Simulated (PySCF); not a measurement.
An unknown gives this computed stick spectrum. The calculation used PySCF 2.14.0, density-fitted response routines, TDDFT CAM-B3LYP/def2-SVPD, vertical, gas phase, core orbitals frozen in the response. Geometries: GFN2-xTB, one conformer each.

| state | ν̃ (cm⁻¹) | f | main configurations (H = HOMO, L = LUMO) |
| --- | --- | --- | --- |
| S1 | 33920 | 0.016 | H→L (96%) |
| S2 | 40720 | 0.0008 | H-1→L (97%) |
| S3 | 40940 | 0.019 | H-2→L (94%) |
| S4 | 53440 | 0.071 | H-3→L (68%), H→L+4 (16%) |
| S5 | 53610 | 0.0013 | H→L+1 (86%) |
| S6 | 57480 | 0.0002 | H-4→L (68%), H-5→L (27%) |
| S7 | 59160 | 0.195 | H→L+2 (63%), H-3→L (15%) |
| S8 | 60940 | 0.030 | H→L+3 (46%), H-6→L (27%) |

Orbital energies (eV): HOMO-3 -10.61, HOMO-2 -9.31, HOMO-1 -9.17, HOMO -8.33, LUMO -0.82, LUMO+1 0.99, LUMO+2 1.64.

Task: Which structure fits? All have the formula C6H9OP.
A. `CC1=C[PH](=O)C=C1C`
B. `C1P(C)(=O)C=CCC=1`
C. `C=CC1=C(C)P1CO`
D. `C#C[P@@H](=O)C1CCC1`
E. `C(P(C#C)C)C(C)=O`

Result: A. Its S1, at 4.21 eV, is the lowest among the candidates; the nearest of the others has S1 at 4.50 eV. S1 is HOMO→LUMO (96%). Löwdin shares by element: HOMO carbon 76% or more (atoms not listed hold the other 24%); LUMO carbon 68% or more (atoms not listed hold the other 32%). At the same level the other candidates give, for their lowest levels:
- `C=CC1=C(C)P1CO`: 4.50 eV (f 0.143); 5.18 eV (f 0.001); 5.21 eV (f 0.012); 5.77 eV (f 0.118); 5.90 eV (f 0.036); T1 2.99 eV; HOMO -7.44, LUMO -0.17 eV
- `CP1(=O)C=CCC=C1`: 5.94 eV (f 0.007); 6.17 eV (f 0.005); 6.47 eV (f 0.005); 6.58 eV (f 0.002); 6.74 eV (f 0.001); T1 4.30 eV; HOMO -8.97, LUMO 0.26 eV
- `C#C[P@@H](=O)C1CCC1`: 6.10 eV (f 0.000); 6.30 eV (f 0.002); 6.35 eV (f 0.002); 6.59 eV (f 0.007); 6.88 eV (f 0.065); T1 5.05 eV; HOMO -9.19, LUMO 0.61 eV
- `C#CP(C)CC(C)=O`: 4.56 eV (f 0.001); 5.48 eV (f 0.021); 5.79 eV (f 0.003); 6.18 eV (f 0.058); 6.61 eV (f 0.029); T1 4.02 eV; HOMO -7.98, LUMO 0.42 eV
Triplets come from the Tamm–Dancoff approximation.

Timing: 5 timed runs behind this (TDDFT CAM-B3LYP/def2-SVPD; inputs of 17 atoms) took 58 s to 3.6 min of wall time each (median 2.2 min), on one thread of Arm Neoverse V1 or Arm Neoverse V2 (where recorded). Some hosts were shared with other jobs.
